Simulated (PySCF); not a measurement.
Method: PySCF with B3LYP-D3(BJ)/def2-TZVP // BP86-D3(BJ)/def2-SVP. Gas-phase values, no solvent. One relaxed conformer stands for a flexible species; it need not be the lowest. B3LYP has the VWN-RPA correlation part, as in Gaussian. 

Reference species: [W(OH)5(CH3)] (neutral, multiplicity 1).

```json
{
 "mean_distance_from_the_central_atom_to_its_bonded_neighbours": "1.981 Å",
 "charge on the central atom (Mulliken)": "1.51 e"
}
```

Changed species: [W(OH)6] (0 of 6 OH replaced by CH3; the reference has 1 of 6 OH replaced by CH3).

**Question.** Predict the effect on the mean distance from the central atom to its bonded neighbours and charge on the central atom (Mulliken).

**Answer.** the mean distance from the central atom to its bonded neighbours falls by 0.041 Å, to 1.940 Å; the charge on the central atom (Mulliken) rises by 0.03 e, to 1.54 e.
